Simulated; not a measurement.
All-electron atom: Er2+ in [Kr] 4d10 4f12 5s1.5 5p6 6s0.5 (fractional occupations, a model configuration). All-electron calculation, scalar-relativistic Kohn-Sham, RPBE, spin-unpolarised, spherical densities, finite nucleus; Fermi nuclear charge, rms radius 5.2516 fm. Program: a radial shooting solver on a logarithmic mesh with Libxc functionals.

Local quantities along the radius. ELF = 1/(1 + alpha^2) is the electron localisation function; alpha = (tau - tau_W)/tau_unif compares the Pauli kinetic energy density with that of the uniform gas; r v_xc is r times the local exchange-correlation potential (hartree bohr). tau is taken from the large components.

r (bohr),ELF,alpha,r v_xc
0.001175,0.999,0.02421,-0.1349
0.001606,0.999,0.02586,-0.1558
0.002194,0.999,0.02881,-0.1852
0.002973,0.999,0.03371,-0.2224
0.004062,0.998,0.04237,-0.2697
0.005549,0.997,0.05810,-0.3250
0.007581,0.992,0.08911,-0.3855
0.01027,0.977,0.1545,-0.4432
0.01404,0.909,0.3162,-0.4918
0.01918,0.663,0.7125,-0.5202
0.0262,0.362,1.326,-0.5356
0.03579,0.388,1.256,-0.6141
0.04851,0.649,0.7350,-0.7735
0.06627,0.736,0.5990,-0.8895
0.09053,0.487,1.026,-0.8959
0.1237,0.367,1.313,-0.9401
0.1676,0.672,0.6992,-1.171
0.229,0.663,0.7130,-1.203
0.3128,0.243,1.764,-1.009
0.4274,0.588,0.8370,-1.301
0.5792,0.694,0.6639,-1.410
0.7913,0.406,1.209,-1.210
1.081,0.372,1.298,-1.120
1.477,0.551,0.9035,-1.094
2.002,0.356,1.344,-0.8380
2.734,0.063,3.855,-0.5817
3.736,0.056,4.118,-0.4530
5.103,0.249,1.736,-0.4562
6.917,0.280,1.604,-0.2188

On this mesh the ELF has minima near r = 0.030, 0.11, 0.31, 0.93, 3.2 bohr, which separate the shells, and maxima near 0.066 (0.74), 0.20 (0.74), 0.50 (0.71), 1.5 (0.55), 5.9 (0.33).

Self-consistent cycle (total energy in hartree, residual of the potential): 1: -13067.91596, 1e+01; 2: -13081.49009, 5e+00; 3: -13083.52290, 1e+00; 4: -13082.86826, 2e+00; 5: -13083.83228, 2e-01; 6: -13083.84208, 2e-01; 7: -13083.84707, 9e-02; 8: -13083.84872, 2e-02; 9: -13083.84877, 2e-03; 10: -13083.84877, 2e-04; 11: -13083.84877, 4e-05; 12: -13083.84877, 7e-06; 13: -13083.84877, 6e-06; 14: -13083.84877, 4e-08; 15: -13083.84877, 1e-08.

Time and hardware: the calculation behind this took 0.15 s of wall time on one thread of Arm Neoverse V2. The host was shared with other jobs.
